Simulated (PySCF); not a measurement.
## Finite-field polarisability of C⁻ (carbon, charge -1)

[He] 2s2 2p3, high-spin 4S determinant. Computed with PySCF 2.14 in x2c-QZVPPall with one added diffuse shell each of s, p, d, f type (8s5p4d3f1g, 73 functions), with scalar relativity by spin-free X2C-1e. Frozen: 1s2. Energy changes in a uniform field (μhartree):

```tsv
axis	F (au)	HF	MP2	CCSD	CCSD(T)
x	0.0022	-96.756	-110.675	-113.318	-118.485
x	0.0044	-388.289	-444.037	-454.723	-475.444
```

Task: Derive α along x at CCSD(T) from the two fields.

Result: With ΔE = −αF²/2 − γF⁴/24, α = −(16 ΔE(F) − ΔE(2F))/(6F²) = 48.91 bohr³.

Task: And the mean polarisability at each level?

Result: HF 39.94, MP2 45.69, CCSD 46.78, CCSD(T) 48.91 bohr³.

The polarisability of an anion needs two sets of diffuse s and p functions; this basis lacks them, so these values show the method and not the converged property.
